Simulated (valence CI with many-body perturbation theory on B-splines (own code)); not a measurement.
Values are calculated unless marked as measured or tabulated.
## Ladder of approximations for Fr⁶⁵⁺

Method: valence CI with perturbative core correlation (CI+MBPT): four valence electrons over a frozen Dirac-Fock core [Ar], radial functions for each j: 9 s, 9 p, 10 d, 8 f, 5 g, 3 h, 1 i, with the one-electron correlation potential Σ1 (screened to all orders), the two-electron term Σ2, the three-electron term Σ3, Breit, model QED; selected single and double excitations, second order for the rest (own B-spline code, finite nucleus).

The last digits are not significant, and no measured levels were compared; by estimate large intervals hold to a few tenths of a per cent, small ones and those within an open d or f shell to about a per cent. The list stops below the first excitations out of the core. Only levels of the ground parity were solved; by the run's estimate the other parity begins above the list, which can be wrong where configurations are misplaced.

Each rung adds one term. CI alone is the Dirac-Coulomb CI over the frozen core; QED comes last and gives the full result, which names the levels. Energies are above (3d3/2^4) J=0 on the same rung, in eV.

Levels are named by their leading jj configuration (3d3/2^4 stands for four electrons in 3d with j = 3/2), which in mixed levels can hold well under half, so a name can repeat and another be missing.

| Level | CI alone | Σ1 | Σ2 | Σ3 | Breit | QED | Full |
| --- | --- | --- | --- | --- | --- | --- | --- |
| (3d3/2^3 3d5/2) J=1 | 147.29 | +0.402 | +0.735 | +0.161 | -3.308 | +0.396 | 145.68 |
| (3d3/2^3 3d5/2) J=4 | 163.95 | +0.408 | +0.766 | -0.012 | -6.233 | +0.397 | 159.28 |
| (3d3/2^3 3d5/2) J=2 | 168.40 | +0.413 | +0.334 | +0.191 | -4.583 | +0.401 | 165.16 |
| (3d3/2^3 3d5/2) J=3 | 172.33 | +0.413 | +0.390 | +0.077 | -4.767 | +0.399 | 168.84 |

The middle columns are the shifts that each term adds.

Problem. How does the ionisation energy move along the ladder, and which term matters most?

Solution. CI alone 7499.6, + Σ1 7502.3, + Σ2 7511.6, + Σ3 7511.8, + Breit 7502.6, + QED 7503.1 eV. The largest step is Σ2, 9.3 eV, with Breit about as large (-9.1). NIST lists 7500 ± 30 eV (theoretical).

Time and hardware: the run behind this took 67 s of wall time on one thread of Arm Neoverse V2. The host was shared with other jobs, which can slow a run.
